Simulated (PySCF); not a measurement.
**`[SiH3]C(Br)(Br)Br` (CH3Br3Si): bond dissociation enthalpies at several levels**

Numbering: `[SiH3:1][C:2]([Br:3])([Br:4])[Br:5]`

All levels share the PBE0-D3(BJ)/def2-SVP structures and the GFN2-xTB thermal terms; only the single-point energies (PySCF) change. Values are bond dissociation enthalpies (298 K, kJ/mol).

| level | C2–Br3 | Si1–C2 | Si1–H | time |
| --- | --- | --- | --- | --- |
| HF/cc-pVDZ | 93 | 217 | 298 | 13 s |
| CAM-B3LYP/ma-def2-SVP (grid 2) | 206 | 299 | 381 | 48 s |
| M06-L/def2-SVPD | 215 | 307 | 384 | 91 s |
| M06-2X/def2-TZVP | 234 | 328 | 375 | – |

Times are wall times for all single points of a level on 1 thread of Arm Neoverse V2, a shared host; the dash marks the run that also made the structures. M06-L ran on a slower path of this set-up, which computes the density-fitting integrals anew in every SCF cycle while the other levels store them. So the times needn't show the usual order of cost, and those levels read slower than they are.

Hartree-Fock leaves out electron correlation, so its bond energies come out too low, often by 100 kJ/mol or more.

The widest spread is that of C2–Br3: 141 kJ/mol, from 93 to 234.

Caveats: spin-orbit coupling is left out of the energies, which matters for open shells on the heavier atoms; atoms from Ga to Kr are treated without relativity.
